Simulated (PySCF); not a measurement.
Does the answer move with the share of exact exchange?

Species: C3H6F2Ge.
InChI=1S/C3H6F2Ge/c1-2(6)3(4)5/h3H,1H2,6H3

Torsions of this conformer, `[CH2:1]=[C:2]([GeH3:3])[CH:4]([F:5])[F:6]`: C1–C2–C4–F5 -131°.

PySCF, pcSseg-1 basis, density fitting, gas phase, PBE0-D3(BJ)/def2-SVP geometry. One functional is left out:

| functional | exact exchange (%) | HOMO energy (eV) | LUMO energy (eV) | dipole moment (D) |
| --- | --- | --- | --- | --- |
| B97-D | 0 | -7.16 | -1.74 | 2.097 |
| BLYP | 0 | -7.04 | -1.67 | 2.038 |
| BP86 | 0 | -7.32 | -1.93 | 2.069 |
| LDA | 0 | -7.38 | -2.08 | 2.105 |
| OPBE | 0 | -7.19 | -1.74 | 2.028 |
| PBE | 0 | -7.21 | -1.83 | 2.033 |
| B3LYP | 20 | -8.16 | -1.04 | 2.227 |
| B97-2 | 21 | -8.15 | -0.89 | 2.255 |
| mPW1PW91 | 25 | -8.43 | -0.85 | 2.281 |
| BHandHLYP | 50 | -9.41 | 0.33 | 2.443 |

Task: Predict the row of PBE0 (25 % exact exchange) by straight lines through the other rows, and check it.

Result: 
```csv
property,line,computed,computed − line,"mPW1PW91 (25 %), for comparison"
HOMO energy (eV),-8.34,-8.41,-0.07,-8.43
LUMO energy (eV),-0.77,-0.84,-0.07,-0.85
dipole moment (D),2.264,2.260,-0.004,2.281
```

Task: Which of these properties follows the share of exact exchange most closely, and which least?

Result: Most closely the HOMO energy, least the dipole moment; the correlations over the tabulated rows are HOMO energy -0.992, LUMO energy 0.987, dipole moment 0.979. The HOMO energy moves by -0.447 eV for every 10 %. Functionals with the same share still differ in their other parts: at 0 % BLYP and LDA differ by 0.34 eV in it.

Cost: 11 timed runs behind this (inputs of 12 atoms) needed 17 to 23 s of wall time each (median 19 s), on one thread of Arm Neoverse V1. Among them: BHandHLYP/pcSseg-1 NMR shielding, 17 s; PBE0/pcSseg-1 NMR shielding, 17 s; mPW1PW91/pcSseg-1 NMR shielding, 17 s; B97-D/pcSseg-1 NMR shielding, 23 s; BP86/pcSseg-1 NMR shielding, 23 s; PBE/pcSseg-1 NMR shielding, 23 s. Each time covers all that its run computed. The hosts were shared with other jobs, which can slow a run.
